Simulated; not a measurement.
Polarisability of the dubnium ion Db2+, [Rn] 5f14 6d2 7s1, at imaginary frequency. Calculated with a radial shooting solver on a logarithmic mesh with Libxc functionals: scalar-relativistic Kohn-Sham, exchange-only LDA, spin-unpolarised, spherical densities, finite nucleus; Fermi nuclear charge, rms radius 5.96 fm (estimated from 0.836 A^(1/3) + 0.57 fm). Response by self-consistent Sternheimer equations with the Hartree and adiabatic exchange-only LDA kernel, the relativistic mass of each level held fixed and spin-orbit coupling left out.

w (hartree),alpha1(iw) (bohr^3)
0.00266,23.96
0.0143,23.92
0.0360,23.69
0.0697,22.97
0.118,21.40
0.186,18.78
0.280,15.36
0.413,11.79
0.605,8.620
0.892,6.053
1.35,4.045
2.12,2.486
3.59,1.323
6.94,0.5358
17.5,0.1233

Static values: alpha1 = 23.97 bohr^3 (3.551 angstrom^3; uncoupled 40.48). C6 = 194.7, triple-dipole C9 = 3064 atomic units. One-pole (London) frequency 4 C6 / (3 alpha1^2) = 0.452 hartree, against 0.650 for minus the highest occupied eigenvalue.

The calculation behind this needed 2.2 s of wall time on one thread (processor not recorded).
